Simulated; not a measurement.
The protactinium ion Pa3+, configuration [Rn] 5f2 (the NIST ground configuration).

Calculated with a radial shooting solver on a logarithmic mesh with Libxc functionals: scalar-relativistic Kohn-Sham, r2SCAN, spin-polarised, spherical densities, finite nucleus; open shells are filled with parallel spins first (spin-orbit coupling, left out, can overturn this in heavy ions); meta-GGA in the generalised Kohn-Sham scheme; Fermi nuclear charge, rms radius 5.6995 fm.

Energy parts (Ry):
part                        energy
total                  -54385.0434
kinetic                 63601.4002
electron-nucleus      -137205.6515
Hartree                 20144.0657
exchange-correlation     -924.8577

Orbitals (lengths in bohr, moments of r in powers of bohr; r(max) is where P^2 peaks; r(90%) holds 90 % of the orbital's charge):
| orbital | occ. | eigenvalue (Ry) | <1/r> | r(90%) | <r> | r(max) |
|---|---|---|---|---|---|---|
| 1s up | 1 | -8308.256 | 120.2 | 0.0257 | 0.01388 | 0.008288 |
| 1s down | 1 | -8308.257 | 120.2 | 0.0257 | 0.01388 | 0.008288 |
| 2s up | 1 | -1550.974 | 28.35 | 0.0910 | 0.05826 | 0.04911 |
| 2s down | 1 | -1550.975 | 28.35 | 0.0910 | 0.05826 | 0.04911 |
| 2p up | 3 | -1294.129 | 23.82 | 0.0885 | 0.05413 | 0.04184 |
| 2p down | 3 | -1294.129 | 23.82 | 0.0885 | 0.05413 | 0.04184 |
| 3s up | 1 | -392.3815 | 10.47 | 0.221 | 0.1502 | 0.1388 |
| 3s down | 1 | -392.3646 | 10.47 | 0.221 | 0.1502 | 0.1388 |
| 3p up | 3 | -320.6061 | 9.190 | 0.231 | 0.1542 | 0.1413 |
| 3p down | 3 | -320.5888 | 9.191 | 0.231 | 0.1542 | 0.1413 |
| 3d up | 5 | -256.9573 | 8.528 | 0.217 | 0.1403 | 0.1156 |
| 3d down | 5 | -256.9444 | 8.528 | 0.217 | 0.1403 | 0.1156 |
| 4s up | 1 | -101.0746 | 4.558 | 0.466 | 0.3258 | 0.3096 |
| 4s down | 1 | -101.0661 | 4.558 | 0.466 | 0.3259 | 0.3096 |
| 4p up | 3 | -77.52784 | 4.027 | 0.506 | 0.3502 | 0.3301 |
| 4p down | 3 | -77.52193 | 4.027 | 0.506 | 0.3502 | 0.3301 |
| 4d up | 5 | -53.28909 | 3.635 | 0.538 | 0.3640 | 0.3335 |
| 4d down | 5 | -53.28213 | 3.635 | 0.538 | 0.3641 | 0.3335 |
| 4f up | 7 | -27.51035 | 3.285 | 0.562 | 0.3624 | 0.2914 |
| 4f down | 7 | -27.49599 | 3.285 | 0.562 | 0.3623 | 0.2915 |
| 5s up | 1 | -23.60870 | 2.033 | 0.966 | 0.6845 | 0.6477 |
| 5s down | 1 | -23.55830 | 2.036 | 0.965 | 0.6836 | 0.6471 |
| 5p up | 3 | -16.41287 | 1.759 | 1.09 | 0.7695 | 0.7183 |
| 5p down | 3 | -16.33899 | 1.763 | 1.09 | 0.7681 | 0.7175 |
| 5d up | 5 | -8.64585 | 1.454 | 1.32 | 0.9081 | 0.8150 |
| 5d down | 5 | -8.54531 | 1.459 | 1.32 | 0.9061 | 0.8136 |
| 5f up | 2 | -1.79189 | 0.8962 | 2.36 | 1.475 | 1.106 |
| 5f down | 0 | -1.67418 | 0.8940 | 2.38 | 1.482 | 1.104 |
| 6s up | 1 | -5.10081 | 0.8718 | 2.14 | 1.508 | 1.388 |
| 6s down | 1 | -4.99912 | 0.8656 | 2.16 | 1.517 | 1.391 |
| 6p up | 3 | -3.32964 | 0.7092 | 2.59 | 1.815 | 1.643 |
| 6p down | 3 | -3.25131 | 0.7027 | 2.61 | 1.829 | 1.649 |
| 6d up | 0 | -1.59054 | 0.4971 | 3.74 | 2.554 | 2.212 |
| 6d down | 0 | -1.51248 | 0.4991 | 3.75 | 2.548 | 2.211 |
| 7s up | 0 | -1.50814 | 0.3821 | 4.73 | 3.352 | 3.134 |
| 7s down | 0 | -1.42193 | 0.3852 | 4.83 | 3.374 | 3.095 |
| 7p up | 0 | -1.09164 | 0.3010 | 5.88 | 4.182 | 3.900 |

The highest occupied level is 5f up at -24.380 eV. For comparison, the ionisation energy in NIST's Atomic Spectra Database is 30.9 eV (semi-empirical). In exact Kohn-Sham theory the highest level is minus the ionisation energy, but local and semilocal functionals leave it too shallow, through self-interaction and a potential that decays too fast; potentials with the right tail come closer. The electron density at the nucleus is 6.295e+06 e/bohr^3 (large components only). The spin density at the nucleus is -2.21 e/bohr^3 (1s 0.04, 2s -0.16, 3s -5.34, 4s 6.68, 5s -25.45, 6s 22.01). Summed over all electrons, <r^2> = 52.24 bohr^2, which gives a Langevin (diamagnetic) susceptibility term of -41.4 x 10^-6 cm^3/mol.

The run behind this took 0.42 s of wall time on one thread (processor not recorded).
